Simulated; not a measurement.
Cost and result for the atomization energy of C₃H₅ClSn (`C#C[CH](Cl)[SnH3]`) (10 atoms, 9 bonds).

```xyz
10

C    -0.149   -2.133    1.193
C    -0.027   -0.949    1.030
C     0.099    0.454    0.769
Cl    1.698    1.095    1.288
Sn   -0.137    0.852   -1.365
H    -0.255   -3.180    1.351
H    -0.649    1.024    1.320
H     1.105    0.011   -2.162
H    -0.007    2.536   -1.588
H    -1.678    0.291   -1.835
```

The species carries charge 0 and has multiplicity 1. Correlated methods include outer-core shells of Sn, which these sets cover unevenly. Sn: def2 effective core potential. The geometry is a stationary point of PBE0-D4/def2-TZVP. Program: an electronic-structure code. All runs use 4 threads of an Arm Neoverse V2 on a shared host. Times are those of one run each, without the atoms' runs, and a repeat can differ threefold. Electronic energies, without spin–orbit coupling; frozen cores. CCSD(T)/CBS adds CCSD(T) − MP2 in def2-TZVPP to the MP2 limit, and its time is that of the two runs behind it. T1 = 0.013. With those shells the extrapolation isn't a true limit. B3LYP takes the VWN-RPA correlation (the form of Gaussian; ORCA's B3LYP/G).

CCSD(T)/CBS is a level of theory with its own doubt, some kJ/mol a heavy atom from the limit and from the frozen cores, so smaller differences don't rank the functionals.

```tsv
level	functions	wall time
PBE-D4/def2-TZVPP (with forces)	255	2.4 s
PBE0-D4/def2-TZVPP	255	2.9 s
B3LYP-D4/def2-TZVPP (with forces)	255	4.6 s
r2SCAN-D4/def2-TZVPP (with forces)	255	4.7 s
B2PLYP/def2-TZVPP	255	5.5 s
ωB97X-V/def2-TZVPP	255	7.5 s
ωB97M-V/def2-TZVPP (with forces)	255	11 s
MP2/def2-QZVPP	473	18 s
CCSD(T)/def2-TZVPP	255	3.1 min
CCSD(T)/CBS(def2)	–	3.4 min
```

Task: What atomization energy does each give, and how far from CCSD(T)/CBS? (An estimate is asked.)

Result: The calculation gave: 
```tsv
level	atomization (kJ/mol)	difference from CCSD(T)/CBS	per bond
PBE-D4/def2-TZVPP (with forces)	3524.6	78.5	8.7
PBE0-D4/def2-TZVPP	3453.8	7.7	0.8
B3LYP-D4/def2-TZVPP (with forces)	3423.6	-22.5	-2.5
r2SCAN-D4/def2-TZVPP (with forces)	3442.7	-3.4	-0.4
B2PLYP/def2-TZVPP	3390.3	-55.8	-6.2
ωB97X-V/def2-TZVPP	3444.3	-1.8	-0.2
ωB97M-V/def2-TZVPP (with forces)	3442.0	-4.1	-0.5
MP2/def2-QZVPP	3464.9	18.8	2.1
CCSD(T)/def2-TZVPP	3354.3	-91.8	-10.2
CCSD(T)/CBS(def2)	3446.1	0.0	0.0
```

The D4 term adds +41.8 kJ/mol with B3LYP and +22.0 kJ/mol with PBE0; it sums over pairs of atoms, weighted by their polarisabilities, and B3LYP, whose exchange is more repulsive, gets the larger term. In def2-TZVPP, CCSD(T) changes the Hartree–Fock value by +928.6 kJ/mol (the triples alone add +70.1 kJ/mol) and MP2 changes it by +985.0 kJ/mol; breaking electron pairs costs correlation energy, which Hartree–Fock lacks. From PBE to PBE0 (25 % exact exchange), in def2-TZVPP and without D4, the atomization energy moves by −67.1 kJ/mol: exact exchange takes away binding that semilocal exchange gives to molecules.

Spin–orbit coupling would lower the free Sn atoms strongly, and the atomization energy with them, by more than many differences here. For some Ge, Se and Sn compounds the MP2-based and the directly extrapolated limit differ by 10 to 25 kJ/mol.
